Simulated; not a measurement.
A set of 12 reactions (substitution), with CCSD(T)/CBS values in kJ/mol:

```csv
reaction,ΔE
`C=C/N=C\[SeH]` + `OBS` → `C=CSBO` + `N=C[SeH]`,16.9
`CC(O)[SeH]` + `C=N` → `C=NC(C)O` + H₂Se,-21.7
`CC(=N)CF` + HBr → `CC(=N)CBr` + H–F,-35.5
`FC([SiH3])[SiH2]Cl` + HBr → `FC([SiH3])Br` + `[SiH3]Cl`,38.8
`[CH3][Ge]([OH])([OH])[GeH3]` + `CC(=N)O` → `C/N=C(\C)O` + `[OH][GeH]([OH])[GeH3]`,81.5
`FC(Cl)(Cl)Br` + HCl → `ClC(Cl)(Cl)Br` + H–F,5.5
`CSC[SiH2]O` + H₂Te → `O[SiH2]C[TeH]` + CH₃SH,-21.5
`Cl[C@H]1O[C@@H]1Cl` + H–F → `F[C@H]1O[C@@H]1Cl` + HCl,6.9
`[AlH2][CH2]CBr` + `N=CS` → `N=CS[CH2][AlH2]` + `CBr`,-12.2
`CO[SiH](F)[Se]C` + `FCSS` → `CSSCF` + `C[Se][SiH](O)F`,-65.5
`F[CH2][GeH]([F])[SiH3]` + `OCCCF` → `FCCCOCF` + `[F][GeH2][SiH3]`,6.8
`C=C(Cl)CC` + H–F → `C=C(F)Cl` + `CC`,64.9
```

Program: an electronic-structure code. Geometries: PBE0-D4/def2-TZVP. ΔE: electronic, gas phase. CCSD(T)/CBS is the MP2 limit (def2-TZVPP, def2-QZVPP) plus CCSD(T) − MP2 in def2-TZVPP, frozen cores. This one scheme is used for every species. Double bonds are as drawn, so ΔE can hold a change between cis and trans. DFT in def2-TZVPP. Elements past krypton have def2 core potentials. For Br, Ge, Se, Te outer-core shells are correlated without core-valence functions, which leaves a few kJ/mol of doubt a bond. Scalar relativity is left out up to krypton. One conformer a species, not always the lowest. Close contacts that the SMILES don't draw, and that count in the energies: Al···S 2.51 Å in `N=CS[CH2][AlH2]`.

Q: Give the mean, mean absolute and largest difference (level minus CCSD(T)/CBS, kJ/mol) for: r2SCAN-D4, PBE0-D4, ωB97X-V, ωB97M-V, B2PLYP, PBE, r2SCAN, PBE0, MP2/def2-TZVPP, CCSD(T)/def2-TZVPP, HF/def2-QZVPP, MP2/def2-QZVPP, SCS-MP2/def2-QZVPP, HF/CBS(def2). (Estimate.)

A: The calculation gave: 
```json
{"level": "r2SCAN-D4", "mean": "-0.5", "mean absolute": "9.4", "largest": "-24.7"}
{"level": "PBE0-D4", "mean": "-0.3", "mean absolute": "6.3", "largest": "-16.0"}
{"level": "ωB97X-V", "mean": "-0.1", "mean absolute": "9.2", "largest": "-20.7"}
{"level": "ωB97M-V", "mean": "0.1", "mean absolute": "7.3", "largest": "-18.0"}
{"level": "B2PLYP", "mean": "-0.4", "mean absolute": "7.0", "largest": "-19.2"}
{"level": "PBE", "mean": "-1.4", "mean absolute": "8.8", "largest": "-30.6"}
{"level": "r2SCAN", "mean": "-0.7", "mean absolute": "9.7", "largest": "-27.0"}
{"level": "PBE0", "mean": "-0.6", "mean absolute": "7.5", "largest": "-22.8"}
{"level": "MP2/def2-TZVPP", "mean": "-0.4", "mean absolute": "3.1", "largest": "-8.1"}
{"level": "CCSD(T)/def2-TZVPP", "mean": "0.4", "mean absolute": "3.8", "largest": "9.9"}
{"level": "HF/def2-QZVPP", "mean": "0.7", "mean absolute": "16.4", "largest": "34.0"}
{"level": "MP2/def2-QZVPP", "mean": "-0.6", "mean absolute": "4.9", "largest": "-11.1"}
{"level": "SCS-MP2/def2-QZVPP", "mean": "-0.7", "mean absolute": "1.5", "largest": "-4.1"}
{"level": "HF/CBS(def2)", "mean": "0.7", "mean absolute": "16.4", "largest": "33.9"}
```

The largest T1 diagnostic in the set is 0.014, for `N=CS[CH2][AlH2]` (customary mark 0.02).

CCSD(T)/CBS is a level of theory with its own doubt, and the functionals carry their triple-zeta basis error, so these figures describe this set and don't rank the functionals.

Wall-clock times of runs on species here (2 to 15 atoms): PBE0-D4/def2-TZVPP single point (43 runs), 0.15 to 13 s each on 2 to 4 threads, plus one NVIDIA H100 GPU for 3 of the runs; B97M-V/def2-TZVPP single point (24 runs), 0.45 to 14 s each on 2 to 4 threads; CCSD(T)/def2-QZVPP single point (10 runs), 0.75 s to 4.8 min each on 2 to 4 threads, plus one NVIDIA H100 GPU for one of the runs; wB97M-V/def2-TZVPP single point (43 runs), 0.55 to 21 s each on 2 to 4 threads, plus one NVIDIA H100 GPU for 3 of the runs; PBE0-D4/def2-TZVP relaxation (43 runs), 0.65 s to 1.7 min each on 2 to 4 threads, plus one NVIDIA H100 GPU for 5 of the runs; PBE0-D4/def2-TZVP vibrational analysis (24 runs), 1.2 s to 3.4 min each on 2 to 4 threads. They ran on various AMD EPYC, Arm Neoverse and Intel Xeon processors (where recorded). Some hosts and some GPUs were shared with other jobs. The program was a development build.
